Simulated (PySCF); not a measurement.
Several species in one continuum solvent.

All values: CAM-B3LYP/def2-SVPD (PySCF, non-relativistic), each on one gas-phase PBE0-D3(BJ)/def2-SVP geometry that isn't relaxed in the solvent. The solvent is an IEF-PCM continuum (van der Waals radii × 1.2). Only the electrostatic response of the medium enters.

Question: Order them by E(solvent) − E(gas) in chloroform (ε = 4.711), most negative first (kcal/mol).
A. `C#[C][AlH2-][N+](C)(C)C`
B. `Cc1ncc[nH]1`
C. `Cn1ccnc1`
D. `n1(C)nccc1`

Answer: A (-6.7), B (-6.3), C (-5.7), D (-4.2).

```
                 SMILES  charge  ΔE (kcal/mol)  polarisation term (kcal/mol)  HOMO shift (eV)  dipole gas (D)  dipole solvent (D)  atoms  lowest singlet, gas (eV)  lowest singlet, solvent (eV)
C#[C][AlH2-][N+](C)(C)C       0           -6.7                          -7.6            -0.30            5.15                6.21     19                      5.83                          5.93
            Cc1ncc[nH]1       0           -6.3                          -7.4            -0.03            3.69                4.75     12                      5.94                          6.25
               Cn1ccnc1       0           -5.7                          -6.8            -0.05            4.17                5.22     12                      6.32                          6.43
               Cn1cccn1       0           -4.2                          -4.8            -0.05            2.42                3.08     12                      6.59                          6.53
```

The polarisation term is half the interaction of the solute with the induced surface charges. Singlets are vertical TDDFT energies (frozen core, non-equilibrium response), the lowest in each medium.

Timing: 8 timed runs behind this (TDDFT CAM-B3LYP/def2-SVPD; inputs of 12 to 19 atoms) took 14 to 78 s of wall time each (median 22 s), on one thread of Arm Neoverse V1 or Arm Neoverse V2 (where recorded). Some hosts were shared with other jobs, which can slow a run.
